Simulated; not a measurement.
Basis sets compared for Pt(allyl)Cl(PH3) (C₃H₈ClPPt). The state is a singlet with charge 0. Geometry B3LYP-D4/def2-SVP. The program on 4 threads of Arm Neoverse N1 on a shared host; times are rough, and most runs start from earlier orbitals.

Cartesian coordinates in Å:
```
Pt 0.360 -0.213 -0.344
C -0.522 -2.059 0.433
C -1.439 -0.984 0.542
C -1.045 0.189 1.250
H 0.143 -2.307 1.268
H -0.729 -2.871 -0.268
H -2.311 -0.949 -0.120
H -0.463 0.099 2.174
H -1.693 1.069 1.198
Cl 1.983 -1.109 -1.844
P 1.220 1.848 -0.928
H 1.213 2.163 -2.307
H 2.591 2.065 -0.646
H 0.692 3.061 -0.410
```

In the def2 sets Pt takes a core potential; there is no spin–orbit coupling.

Binding counts from free atoms (Pt triplet, C triplet, H doublet, Cl doublet, P quartet) in the same basis, without a counterpoise term.

```csv
level,functions,energy (Eh),HOMO (eV),LUMO (eV),binding per atom (eV),wall time
PBE-D4/def2-SVP,150,-1039.3004,-5.19,-1.63,3.84,3.5 s
PBE0-D4/def2-SVP,150,-1039.3309,-6.48,-0.72,3.76,4.9 s
```

Task: Estimate the rows for PBE-D4/def2-TZVP, PBE0-D4/def2-TZVP.

Result: 
```json
{"level": "PBE-D4/def2-TZVP", "functions": "255", "energy (Eh)": "-1039.7274", "HOMO (eV)": "-5.39", "LUMO (eV)": "-1.81", "binding per atom (eV)": "3.85", "wall time": "6 s"}
{"level": "PBE0-D4/def2-TZVP", "functions": "255", "energy (Eh)": "-1039.7526", "HOMO (eV)": "-6.64", "LUMO (eV)": "-0.89", "binding per atom (eV)": "3.77", "wall time": "10 s"}
```
